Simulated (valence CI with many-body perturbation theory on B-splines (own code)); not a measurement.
## Rn5+: magnetic and hyperfine properties of the levels

Computed by valence CI with perturbative core correlation (CI+MBPT): three valence electrons over a frozen Dirac-Fock core [Xe] 4f14 5d10, a basis of 11 s, 11 p, 9 d, 7 f, 5 g, 2 h, 1 i functions for each j, with the one-electron correlation potential Σ1, the two-electron term Σ2, the three-electron term Σ3, Breit, model QED; selected CI, second order for the rest, scaled by the run's own slope (own B-spline code, finite nucleus).

With an open or low-lying f shell, different configurations can be misplaced against each other by up to about 5,000 cm⁻¹. No measured levels were compared; by estimate levels hold to about 250 cm⁻¹ or 0.2 % of their energy and the worst to 1 %, as in measured heavy ions of charge 2 to 7; those with d or f electrons hold less well. Core correlation moves these levels by up to 11000 cm⁻¹, and in measured spectra 5 to 20 % of such shifts remained as error; rates that hang on mixing are uncertain with them. The list stops below the first excitations out of the core.

A/g_I is the dipole constant over the nuclear g factor μ/I (μ in nuclear magnetons, uniformly magnetised nucleus), B/Q the quadrupole constant per barn. Both hold the static response of the core; the bare values leave it out. Large factors of s and p1/2 electrons are usually good to 5 to 10 %; those of open d and f shells near neutrality can be off by tens of per cent, and small factors of p3/2, d and f electrons come from cancelling terms and can be off by a factor of two or in sign, in half-filled shells by more. B is blank for J = 1/2, where it vanishes, and for nearly pure S terms. Energies count from the lowest level.

Levels are named by their leading jj configuration (3d3/2^4 stands for four electrons in 3d with j = 3/2), which in mixed levels can hold well under half, so a name can repeat and another be missing. Letters in brackets count levels of one name in rising energy.

```csv
Level,E (cm⁻¹),g,A/g_I (MHz),A/g_I bare,B/Q (MHz/b),B/Q bare
(6s^2 6p1/2) J=1/2,0.0,0.665,33100,30700,,
(6s^2 6p3/2) J=3/2,44888,1.334,2110,1680,5870,5040
(6s 6p1/2^2) J=1/2,105510,2.436,109000,100000,,
(6s 6p1/2 6p3/2) J=3/2 [a],136560,1.690,29400,26700,5060,4340
(6s 6p1/2 6p3/2) J=5/2,146700,1.421,32700,29900,17.0,-73.8
(6s 6p1/2 6p3/2) J=3/2 [b],160420,0.911,-5760,-5350,6220,5400
(6s 6p1/2 6p3/2) J=1/2,168520,1.115,-24100,-22400,,
(6s 6p3/2^2) J=5/2,185980,1.356,20700,19000,2720,2290
(6s^2 6d3/2) J=3/2,195430,0.861,-643,-738,-255,-410
(5f5/2 6s^2) J=5/2,199940,0.857,-36.4,107,702,345
(5f7/2 6s^2) J=7/2,201040,1.143,227,347,860,384
(6s^2 6d5/2) J=5/2,206500,1.225,8470,7790,3810,3150
(6s 6p3/2^2) J=1/2,213820,1.867,104000,96700,,
(6s 6p3/2^2) J=3/2,217480,1.204,-19000,-17900,-2680,-2410
(6s^2 7s) J=1/2,220360,1.922,57100,53000,,
(6s^2 7p1/2) J=1/2,259310,0.666,10100,9410,,
(6p1/2^2 6p3/2) J=3/2,271320,1.270,233,-54.2,4290,3640
(6s^2 7p3/2) J=3/2,274320,1.329,1680,1430,2440,2110
```

Timing: the run behind this took 2.4 min of wall time on one thread of Intel Xeon at 2.3 GHz. The host was shared, so the time is rough.
